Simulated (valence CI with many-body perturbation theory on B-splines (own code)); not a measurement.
# Es⁷⁸⁺: key properties

Method: valence CI with perturbative core correlation (CI+MBPT): three valence electrons over a frozen Dirac-Fock core [Ar], a basis of 9 s, 9 p, 10 d, 8 f, 5 g, 3 h, 1 i functions for each j, with the one-electron correlation potential Σ1, the two-electron term Σ2, the three-electron term Σ3, Breit, model QED; selected CI, second order for the rest (own B-spline code, finite nucleus).

The last digits are not significant, and no measured levels were compared; by estimate large intervals hold to a few tenths of a per cent, small ones and those within an open d or f shell to about a per cent. Only levels of the ground parity were solved; by the run's estimate the other parity begins above the list, which can be wrong where configurations are misplaced.

Levels are named by their leading jj configuration (3d3/2^4 stands for four electrons in 3d with j = 3/2), which in mixed levels can hold well under half, so a name can repeat and another be missing.

Rates and lifetimes use the calculated energies. Strong lines usually hold to 10 to 20 %, long lifetimes can be off by a factor of two.

Problem. What is the ground level?

Solution. (3d3/2^3) J=3/2, composition 44 % 3d³ ²D + 37 % 3d³ ⁴F + 13 % 3d³ ²P, g = 0.751.

Problem. What is the ionisation energy?

Solution. 10596 eV; NIST lists 10590 ± 120 eV (theoretical).

Problem. How well does LS coupling describe the low levels?

Solution. Among the lowest 7 levels the leading LS term, summed over configurations, holds 53 % on average. For single configurations the figures are 53 % in LS and 100 % in jj coupling. Terms mix most in the J = 3/2 level at 2301500 cm⁻¹, where the leading one holds 38 %.

Run time: the run behind this took 26 s (wall time) on one thread of Arm Neoverse V2. The host was shared with other jobs, which can slow a run.
